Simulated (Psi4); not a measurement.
Cl₂Se, charge -1, doublet, at a GFN2-xTB geometry (a state made from the parent by changing its charge; the spin is typed, not shown lowest) (a gas-phase anion, which may not be bound at this level).

Input for Psi4:
```
memory 2 GB

molecule {
-1 2
Se    0.09953013    0.11985247    0.83385844
Cl    1.01690937    1.22996103   -0.75042855
Cl   -1.21596964   -1.46966598   -0.91728834
}

set {
  basis cc-pvdz
  reference uks
}

energy('cam-b3lyp')
print_variables()
```

### Question
What is the computed <S^2> (CAM-B3LYP/cc-pVDZ run with Psi4)?

### Answer
0.754

### Question
What is the nuclear repulsion energy at this geometry? It follows from the nuclear charges and positions alone, whatever the functional and basis.

### Answer
299.4864 Eh

A gas-phase anion may not be bound at this level; its electronic properties, such as <S^2>, then depend on the basis.

The <S^2> belongs to the state on which the SCF converged, which isn't shown to be the lowest.
